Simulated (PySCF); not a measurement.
Compound: C8H19P.
Numbering: `[CH3:1][CH2:2][CH2:3][CH2:4][P:5]([CH3:6])[CH2:7][CH2:8][CH3:9]` (hydrogens: H10, H11, H12 on C1; H13, H14 on C2; H15, H16 on C3; H17, H18 on C4; H19, H20, H21 on C6; H22, H23 on C7; H24, H25 on C8; H26, H27, H28 on C9)

Cartesian coordinates in Å at the PBE0-D3(BJ)/def2-SVP level; atoms count from 1:
```
atom  x, y, z in Å
C1    -3.7559    0.9398   -1.1665
C2    -2.7579   -0.1933   -0.9929
C3    -1.9030   -0.0542    0.2607
C4    -0.8883   -1.1785    0.4519
P5     0.4561   -1.2250   -0.8378
C6     1.3929   -2.6882   -0.2018
C7     1.5301    0.1465   -0.1881
C8     2.8024    0.3655   -0.9979
C9     3.6427    1.5240   -0.4821
H10   -4.4495    1.0002   -0.3118
H11   -3.2451    1.9135   -1.2429
H12   -4.3609    0.8115   -2.0769
H13   -2.0984   -0.2534   -1.8754
H14   -3.2917   -1.1597   -0.9554
H15   -1.3841    0.9215    0.2410
H16   -2.5624   -0.0135    1.1458
H17   -0.4242   -1.1191    1.4522
H18   -1.4034   -2.1541    0.4011
H19    2.3341   -2.8016   -0.7600
H20    1.6239   -2.6049    0.8734
H21    0.7997   -3.6004   -0.3677
H22    0.9191    1.0657   -0.2088
H23    1.7730   -0.0434    0.8740
H24    2.5326    0.5384   -2.0538
H25    3.4091   -0.5567   -0.9927
H26    4.5563    1.6602   -1.0810
H27    3.9499    1.3606    0.5634
H28    3.0785    2.4700   -0.5143
```

All values: PBE0/pcSseg-1 (PySCF, non-relativistic), on one gas-phase PBE0-D3(BJ)/def2-SVP geometry that isn't relaxed in the solvent. The solvent is an IEF-PCM continuum (Bondi radii, 1.10 Å for H, scaled by 1.2). Specific hydrogen bonds and non-electrostatic terms are outside this model.

| run | E − E(gas) (kcal/mol) | HOMO (eV) | HOMO–LUMO gap (eV) | dipole (D) |
| --- | --- | --- | --- | --- |
| gas | 0.00 | -6.27 | 7.47 | 1.14 |
| P | -2.73 | -6.37 | 7.65 | 1.80 |
| Q | -2.41 | -6.35 | 7.63 | 1.70 |

Q: The runs were made in acetone and dichloromethane. Which run belongs to which solvent?

A: P = acetone, Q = dichloromethane. The dielectric constants are 8.93 (dichloromethane), 20.49 (acetone), and the energy falls further as ε rises. In this model the ground state sees the solvent through ε alone.

Q: How constant is the ratio of the lowering to (ε − 1)/(2ε + 1)?

A: 
| solvent | (ε − 1)/(2ε + 1) | E − E(gas) (kcal/mol) | ratio (kcal/mol) | polarisation term (kcal/mol) |
| --- | --- | --- | --- | --- |
| dichloromethane | 0.420 | -2.41 | -5.7 | -2.76 |
| acetone | 0.464 | -2.73 | -5.9 | -3.20 |

The ratio changes by +2.6 % in size from dichloromethane to acetone. The polarisation term is half the interaction of the solute with the induced surface charges.

Timing: 3 timed runs behind this (PBE0/pcSseg-1 NMR shielding; inputs of 28 atoms) took 46 to 58 s of wall time each, on one thread of Intel Xeon 6975P-C. The hosts were shared with other jobs.
